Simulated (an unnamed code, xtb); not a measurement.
One start, two levels: C2H5Si (intended: SMILES [CH2][Si]C), all coordinates scaled by 0.88.

```xyz
8

C      0.1945     1.1307    -1.0340
Si     0.4684     0.6100     0.4218
C     -0.0696    -0.9458     0.7843
H      0.6679     1.8897    -1.3583
H     -0.6974     1.0952    -1.3688
H     -1.0122    -0.9292     0.9525
H      0.0896    -1.5347     0.0461
H      0.3590    -1.3158     1.5565
```
Charge 0, spin multiplicity 2.

With GFN2-xTB in xtb the first stationary point (minimum) lies 95.0 kcal/mol below the start; the intended bonds are there; point group C1.

Task: What does PBE-D3(BJ)/def2-TZVP, unrestricted (unnamed code) give from the same start?

Result: The same connectivity: the first stationary point (minimum) lies 79.1 kcal/mol below the start; the intended bonds are there; point group Cs.
Bonds (Å): C1–Si2 1.719, C1–H4 1.090, C1–H5 1.095, Si2–C3 1.893, C3–H6 1.098, C3–H7 1.101, C3–H8 1.098; angles (°): Si2–C1–H4 123.4, Si2–C1–H5 120.5, H4–C1–H5 116.1, C1–Si2–C3 122.6, Si2–C3–H6 111.1, Si2–C3–H7 107.6, Si2–C3–H8 111.2, H6–C3–H7 109.2, H6–C3–H8 108.4, H7–C3–H8 109.2. GFN2-xTB: This xTB method has no spin polarisation; the multiplicity only sets the occupations.
PBE-D3(BJ): <S²> = 0.76. Bonds are judged by distance (1.2 times the sum of covalent radii, 1.32 for bridging hydrogen, 1.5 where pieces are held stiffly; atoms across a flat four-ring of two O, N, S or halogen bridges, and doubly bridged s-block atoms, are not joined).
